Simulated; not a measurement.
**From B to In: the HOMO–LUMO gap**

Gas-phase molecules, one atom swapped for its congeners: C2H5BF2 (ethylidifluoroborane) `CCB(F)F`; C2H5AlF2 `C[CH2][Al]([F])[F]`; C2H5F2Ga `C[CH2][Ga]([F])[F]`; C2H5F2In `C[CH2][In]([F])[F]`. All are singlets with charge 0.

Shapes, held fixed at every level: PBE0-D4/def2-TZVP. Programs: an electronic-structure code. Values in eV.

(1) How should the HOMO–LUMO gap change along the series?

Results:

(1) At wB97M-V/def2-TZVPP the HOMO–LUMO gap isn't monotonic: it is largest for B and smallest for In (13.73 and 10.97 eV). 6 of 7 levels show this order throughout; 7 agree on the largest and the smallest. For atoms past krypton def2 sets carry core potentials with scalar relativity. Relativity is left out for Ga. Orbital gaps aren't excitation energies, and the LUMO depends on the basis.

```
                level  C2H5BF2  C2H5AlF2  C2H5F2Ga  C2H5F2In
     SPW92/def2-TZVPP     7.01      5.73      5.81      4.71
 r2SCAN-D4/def2-TZVPP     8.03      6.55      6.54      5.31
  B3LYP-D4/def2-TZVPP     9.32      7.45      7.61      6.44
  BHLYP-D4/def2-TZVPP    12.14      9.89     10.16      8.94
   PBE0-D4/def2-TZVPP     9.82      7.99      8.18      6.98
r2SCAN0-D4/def2-TZVPP    10.32      8.43      8.59      7.32
   wB97M-V/def2-TZVPP    13.73     11.76     12.10     10.97
```

Run times: 28 timed runs behind this (inputs of 10 atoms) took 0.85 to 12 s of wall time each (median 3.4 s), on 4 threads of Arm Neoverse V1 or Arm Neoverse V2. Of these: PBE0-D4/def2-TZVPP single point (4 runs), 1.9 to 3.1 s each; wB97M-V/def2-TZVPP single point (4 runs), 7.5 to 12 s each. This isn't a like-for-like benchmark. The hosts were shared with other jobs. The program was a development build.
